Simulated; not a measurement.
Born–Oppenheimer molecular dynamics of C2H9BFNOSi (16 atoms, charge 0, multiplicity 1). It goes on from the last frame of an earlier run, with new velocities.

Method: RKS PBE/STO-3G.

* ensemble: NVT, Langevin thermostat
* time step: 0.5 fs
* steps asked: 400
* set temperature: 300 K
* friction: 0.05 /fs
* seed: 740118

First frame:

```xyz
16
Properties=species:S:1:pos:R:3
C 0.547 -2.512 -1.229
O -0.372 -1.978 -0.236
Si 0.387 -0.701 0.717
C -0.892 0.780 0.891
N -0.718 1.801 -0.217
B -0.280 3.138 -0.157
F 0.429 3.584 0.864
H 0.029 -3.434 -1.611
H 0.714 -1.778 -2.102
H 1.602 -2.725 -0.798
H 0.619 -1.200 2.096
H 1.692 -0.444 0.237
H -1.916 0.425 0.799
H -0.740 1.260 1.840
H -0.873 1.378 -1.164
H -0.425 3.763 -1.105
```

Question: What does the run give?

Answer: The run went to its last step.

| Quantity | Value |
| --- | --- |
| steps done | 400 |
| time covered | 200 fs |
| mean temperature over the second half | 306 K |
| spread of the potential energy over the second half | 5.8 meV per atom |
| mean potential energy of the second half above the start | -1.5 meV per atom |

A run of 0.2 ps of so small a system gives no equilibrium averages. Limits of this set-up: minimal basis.

Question: What happens to the structure?

Answer: The same pairs are bonded in the first frame and the last. Pairs count as bonded within 1.25 times the sum of covalent radii (0.12 Å more for H–H). Another seed would give other details.

Question: How do temperature and energy run in time?

Answer: 
```tsv
time (fs)	T (K)	potential energy less start (eV)
0	281	0.000
6.5	216	0.024
13	281	0.013
19.5	276	0.226
26	342	0.226
32.5	342	0.013
39	269	-0.018
45.5	217	0.085
52	259	0.034
58.5	252	0.017
65	282	-0.022
71.5	387	0.035
78	337	0.160
84.5	420	-0.052
91	376	0.109
97.5	405	-0.071
104	419	0.008
110.5	337	0.156
117	259	0.112
123.5	324	-0.020
130	293	0.020
136.5	261	0.019
143	266	-0.026
149.5	211	-0.076
156	324	-0.147
162.5	230	-0.149
169	255	-0.088
175.5	339	0.047
182	356	-0.024
188.5	268	0.075
195	274	0.065
```

Run time: 11 min on 1 thread of Intel(R) Xeon(R) 6975P-C (Granite Rapids), with other jobs on the host, peak memory 0.11 GiB.
